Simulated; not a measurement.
Reactions of C2H7FGeOS (`C[O][GeH]([F])[S]C`).

Computed with an electronic-structure code on PBE0-D4/def2-TZVP structures; ΔE is electronic, products minus reactants. CCSD(T)/CBS is the MP2 limit (def2-TZVPP, def2-QZVPP) plus CCSD(T) − MP2 in def2-TZVPP, frozen cores. This one scheme is used for every species, atoms too. DFT in def2-TZVPP. B3LYP here is the variant with VWN-RPA as its local correlation; programs differ in this. No spin–orbit coupling; open shells (•) take unrestricted orbitals. Spin–orbit coupling would lower the free atoms: a little for C, F, O, S; clearly for Ge. Bonds to Ge are less sure, by a few kJ/mol each and by 10 to 20 or more in all where they break to atoms, as the def2 sets lack core-valence functions. Scalar relativity is left out up to krypton. Each species was taken in one conformer, which may not be the lowest.

| reaction | CCSD(T)/CBS(def2) (eV) |
| --- | --- |
| `C[O][GeH]([F])[S]C` → 2 C• + F• + Ge• + 7 H• + O• + S• | 48.66 |
| `C[O][GeH]([F])[S]C` + H–F → `C[S][GeH]([F])[F]` + CH₃OH | -0.17 |
| `C[O][GeH]([F])[S]C` + HCl → `C[O][GeH]([F])[Cl]` + CH₃SH | ? |
| `C[O][GeH]([F])[S]C` → `C[O][Ge]([CH3])([F])[SH]` | ? |
| `C[O][GeH]([F])[S]C` + NH₃ → `C[S][GeH]([NH2])[F]` + CH₃OH | 0.27 |
| `C[O][GeH]([F])[S]C` + HCl → `C[O][GeH]([Cl])[S]C` + H–F | -0.16 |
| `C[O][GeH]([F])[S]C` → `C[S][Ge][F]` + CH₃OH | 0.90 |
| `C[O][GeH]([F])[S]C` + H₂S → `C[O][GeH]([F])[SH]` + CH₃SH | 0.03 |
| `C[O][GeH]([F])[S]C` + CH₃NH₂ → `C[NH][GeH]([F])[O]C` + CH₃SH | 0.29 |
| `C[O][GeH]([F])[S]C` + H–F → `C[O][GeH]([F])[F]` + CH₃SH | ? |

Task: Fill in the missing values. (An estimate is asked.)

Result: Computed: `C[O][GeH]([F])[S]C` + HCl → `C[O][GeH]([F])[Cl]` + CH₃SH: -0.18 eV; `C[O][GeH]([F])[S]C` → `C[O][Ge]([CH3])([F])[SH]`: -0.67 eV; `C[O][GeH]([F])[S]C` + H–F → `C[O][GeH]([F])[F]` + CH₃SH: -0.16 eV.

Largest T1 diagnostic: 0.015, for `C[S][Ge][F]`.

Wall times of runs on species here (2 to 14 atoms): PBE0-D4/def2-TZVPP single point (17 runs), 0.15 to 13 s each on 2 to 4 threads, plus one NVIDIA H100 GPU for 4 of the runs; PBE0-D4/def2-TZVP vibrational analysis (11 runs), 1.2 s to 3.4 min each on 2 to 4 threads. They ran on various AMD EPYC, Arm Neoverse and Intel Xeon processors (where recorded). Some hosts and some GPUs were shared with other jobs. The program was a development build.
